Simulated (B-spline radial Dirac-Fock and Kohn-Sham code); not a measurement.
# Form factor and incoherent scattering function of Es³²⁺

System: einsteinium as Es³²⁺, configuration [Kr] 4d10 4f14 5s2 5p5.

Level of theory: Dirac-Fock densities; a radial atomic solver. f₀ is the Fourier transform of the spherical electron density, S the Waller-Hartree incoherent function, and s = sin θ/λ. The electron scattering factor follows from the Mott-Bethe formula f_e = 0.023934 Å⁻¹·(Z − f₀)/s².

```tsv
s (Å⁻¹)	f₀	S	f_e (Å)
0	67.000	0.000	–
0.05	66.882	0.102	307.485
0.1	66.531	0.402	77.712
0.15	65.952	0.889	35.154
0.2	65.159	1.542	20.249
0.25	64.165	2.340	13.340
0.3	62.989	3.253	9.576
0.35	61.653	4.257	7.297
0.4	60.178	5.326	5.807
0.45	58.588	6.438	4.776
0.5	56.909	7.576	4.030
0.6	53.372	9.877	3.034
0.7	49.739	12.157	2.406
0.8	46.153	14.380	1.976
0.9	42.716	16.519	1.663
1	39.495	18.552	1.424
1.1	36.522	20.464	1.236
1.2	33.809	22.250	1.084
1.4	29.121	25.476	0.853
1.6	25.305	28.354	0.689
1.8	22.223	30.999	0.567
2	19.762	33.476	0.474
2.5	15.677	39.095	0.319
3	13.338	43.849	0.228
3.5	11.600	47.577	0.171
4	10.012	50.407	0.133
5	7.363	54.398	0.088
6	5.764	57.181	0.062
```

f₀ starts at the number of electrons, 67, and has fallen to half at s ≈ 1.21 Å⁻¹. The sum of ⟨r²⟩ over the electrons is 6.413 bohr². For an ion f_e diverges as s goes to zero, because of the net charge.

Values without a named source are computed, but for edge energies of neutral atoms, which are taken from tables.
